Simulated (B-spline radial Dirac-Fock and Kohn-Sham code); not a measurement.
Z = 105 (dubnium), transition energy 50 keV. Calculated with an atomic code on a B-spline grid, using a Dirac-Hartree-Slater potential of the neutral atom with a Latter tail (no hole, which puts coefficients of high multipoles low close above an edge), finite nucleus with surface currents. The K shell is not open to conversion at this energy. Subshells that would emit electrons below 1 keV are left out.

Problem. A pure transition shows α(L) = 0.764, L1/L2 = 0.584 and L1/L3 = 0.594. What is its multipolarity?
A. E4
B. M4
C. M1
D. E1
E. M2
F. M3
G. E2
H. E3

Solution. D. For comparison, α(L), L1/L2, L1/L3 are E2 790, 0.0443, 0.0638; E3 28200, 0.0205, 0.0318; E4 396000, 0.0129, 0.0167; M1 104, 6.55, 315; M2 3960, 16.0, 2.28; M3 199000, 20.7, 0.172; M4 5.65e+06, 20.8, 0.0369.
